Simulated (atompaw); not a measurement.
# How hard is this Nb (Z = 41) PAW (atompaw) potential?

| Quantity | Value |
| --- | --- |
| Element | Nb (Z = 41) |
| Generator | atompaw 4.2.0.5 |
| Type | PAW |
| Functional | LDA (PW92) |
| Relativity | scalar-relativistic |
| Frozen core | [Ar] 3d10 |
| Valence charge | 13 |
| Reference configuration | 4s2 4p6 4d4 5s1 5p0 |
| Partial waves | 4s (bound): rc 1.90 bohr; 5s (bound): rc 1.90 bohr; 4p (bound): rc 2.10 bohr; 5p (bound, empty): rc 2.30 bohr; 4d (bound): rc 2.30 bohr; 4d channel at 1.5 Ry: rc 2.30 bohr; 4f channel at -0.1 Ry: rc 2.30 bohr |
| Local potential | bessel scheme, radius 1.75 bohr |
| Core correction | smooth core density matched at 2.15 bohr |
| Augmentation charge | sinc compensation charge, radius 1.85 bohr; PAW radius 2.30 bohr; waves and projectors: custom polynom2 7 10 vanderbiltortho |

The pseudo-atom Hamiltonian at the reference potential is diagonalised in spherical Bessel functions j_l(qr) that vanish at 20 bohr, with q² up to the cutoff. All-electron valence levels (Ry): 4s -4.2970, 5s -0.3083, 4p -2.5439, 5p -0.0897, 4d -0.2358.

How do the lowest levels (Ry) of each channel move with the cutoff, and are there ghosts?

| cutoff (Ry) | s #1 | s #2 | p #1 | p #2 | p #3 | d #1 | f #1 | f #2 | Σ f·Δε (mRy) |
| --- | --- | --- | --- | --- | --- | --- | --- | --- | --- |
| 8 | -4.1891 | -0.2908 | -2.0124 | -0.0876 | 0.0496 | -0.1974 | 0.1043 | 0.2212 | 3575.6 |
| 12 | -4.2825 | -0.3057 | -2.4930 | -0.0894 | 0.0492 | -0.2308 | 0.1043 | 0.2212 | 357.0 |
| 15 | -4.2930 | -0.3075 | -2.5379 | -0.0895 | 0.0492 | -0.2309 | 0.1043 | 0.2212 | 64.0 |
| 21 | -4.2969 | -0.3083 | -2.5437 | -0.0897 | 0.0491 | -0.2345 | 0.1043 | 0.2212 | 6.1 |
| 25 | -4.2970 | -0.3083 | -2.5438 | -0.0897 | 0.0491 | -0.2353 | 0.1043 | 0.2212 | 2.4 |
| 35 | -4.2970 | -0.3083 | -2.5438 | -0.0897 | 0.0491 | -0.2355 | 0.1043 | 0.2212 | 1.3 |
| 40 | -4.2970 | -0.3083 | -2.5438 | -0.0897 | 0.0491 | -0.2356 | 0.1043 | 0.2212 | 0.8 |
| 50 | -4.2970 | -0.3083 | -2.5438 | -0.0897 | 0.0491 | -0.2357 | 0.1043 | 0.2212 | 0.7 |
| 400 | -4.2970 | -0.3083 | -2.5439 | -0.0897 | 0.0491 | -0.2357 | 0.1043 | 0.2212 | 0.0 |

Result: no extra level below or beside the all-electron valence levels (s, p, d, f tested); 10 mRy is reached at 21 Ry and 1 mRy at 40 Ry.

The atompaw run behind this took 5.2 s of wall time on one thread (processor not recorded).
